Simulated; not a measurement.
A set of 12 reactions (group exchange), with CCSD(T)/CBS values in kJ/mol:

```
                                                                     reaction      ΔE
              `[F][Ge]([F])([F])[I]` + `C=C` → `C=[CH][Ge]([F])([F])[F]` + HI    59.8
                    `CCOC(=O)CC` + `CCc1ccccc1` → `CCCCc1ccccc1` + `CCC(=O)O`   -31.5
            `C[SiH](F)[SiH2]O` + `[F][AlH2]` → `O[SiH2][AlH][F]` + `C[SiH2]F`    -8.4
                          `CC[SiH2][TeH]` + `C#CS` → `SC#C[TeH]` + `CC[SiH3]`    84.6
                `C[SiH2]C=C(F)F` + `BC(=C)Cl` → `BC(=C)[SiH2]C` + `FC(F)=CCl`    42.2
                                  `B[SiH2]CN` + `COCO` → `B[SiH2]C` + `NCOCO`   -33.9
                          `CC(C)F` + `[AlH2][SH]` → `C[CH](C)[AlH][SH]` + H–F   -44.4
                           `[OH][GeH2][Br]` + `CF` → `F[CH2][GeH2][Br]` + H₂O    52.9
                  `CC(F)[TeH]` + `C[BH][InH2]` → `[InH2][BH][TeH]` + `CC(C)F`  -116.7
                                    `COB(N)N` + `CCCCS` → `CCCCCS` + `NB(N)O`   -52.1
                   `ClCC(Cl)Cl` + `O[BH][GeH3]` → `O[B]([GeH3])CCl` + `ClCCl`   -34.4
`CC[N](C)[InH2]` + `C=C[SiH2][SiH3]` → `C=C(C)[SiH2][SiH3]` + `C[N](C)[InH2]`    -1.7
```

Gas-phase electronic energies from the program, PBE0-D4/def2-TZVP geometries. CBS: MP2 limit from def2 TZ/QZ plus the TZ coupled-cluster correction, frozen cores. This one scheme is used for every species. Functionals use def2-TZVPP. B3LYP here is the variant with VWN-RPA as its local correlation; programs differ in this. Elements past krypton have def2 core potentials. For Br, Ge, I, In, Te outer-core shells are correlated without core-valence functions, which leaves a few kJ/mol of doubt a bond. Scalar relativity is left out up to krypton. One conformer a species, not always the lowest.

Question: Give the mean, mean absolute and largest difference (level minus CCSD(T)/CBS, kJ/mol) for: PBE-D4, r2SCAN-D4, ωB97X-V, ωB97M-V, B2PLYP, PBE, B3LYP, MP2/def2-TZVPP, SCS-MP2/def2-TZVPP, CCSD(T)/def2-TZVPP, MP2/def2-QZVPP, HF/CBS(def2), MP2/CBS(def2), CCSD/CBS(def2). (An estimate is asked.)

Answer: Computed: 
```
             level  mean  mean absolute  largest
            PBE-D4   0.7            4.1      7.8
         r2SCAN-D4   2.4            5.2     13.6
           ωB97X-V   3.1            4.5     18.7
           ωB97M-V   2.3            3.4     11.6
            B2PLYP   2.5            5.5     15.3
               PBE   1.5            5.4     14.0
             B3LYP   4.3            8.4     26.2
    MP2/def2-TZVPP  -1.5            3.6     -9.0
SCS-MP2/def2-TZVPP   0.7            3.0    -10.9
CCSD(T)/def2-TZVPP  -0.6            2.5     -8.1
    MP2/def2-QZVPP  -1.1            3.5    -11.5
      HF/CBS(def2)   7.2            9.8     42.7
     MP2/CBS(def2)  -1.0            3.7    -13.2
    CCSD/CBS(def2)   0.6            1.1      4.5
```

The largest T1 diagnostic in the set is 0.017, for `C[N](C)[InH2]` (customary mark 0.02).

CCSD(T)/CBS is a level of theory with its own doubt, and the functionals carry their triple-zeta basis error, so these figures describe this set and don't rank the functionals.

Wall-clock times of runs on species here (2 to 24 atoms): PBE-D4/def2-TZVPP single point (47 runs), 0.2 to 8.5 s each on 2 to 8 threads, plus one NVIDIA H100 GPU for 4 of the runs; r2SCAN-D4/def2-TZVPP single point (47 runs), 0.45 to 15 s each on 2 to 8 threads, plus one NVIDIA H100 GPU for 4 of the runs; B97M-V/def2-TZVPP single point (40 runs), 0.45 to 20 s each on 2 to 8 threads, plus one NVIDIA H100 GPU for 2 of the runs; CCSD(T)/def2-QZVPP single point (10 runs), 0.75 s to 2.2 min each on 2 to 4 threads, plus one NVIDIA H100 GPU for 2 of the runs; MP2/def2-QZVPP single point (37 runs), 7.5 to 74 s each on 2 to 8 threads, plus one NVIDIA H100 GPU for 4 of the runs; PBE0-D4/def2-TZVP vibrational analysis (38 runs), 0.8 s to 11 min each on 2 to 8 threads. They ran on various AMD EPYC, Arm Neoverse and Intel Xeon processors (where recorded). Some hosts and some GPUs were shared, so the times are rough. The program was a development build.
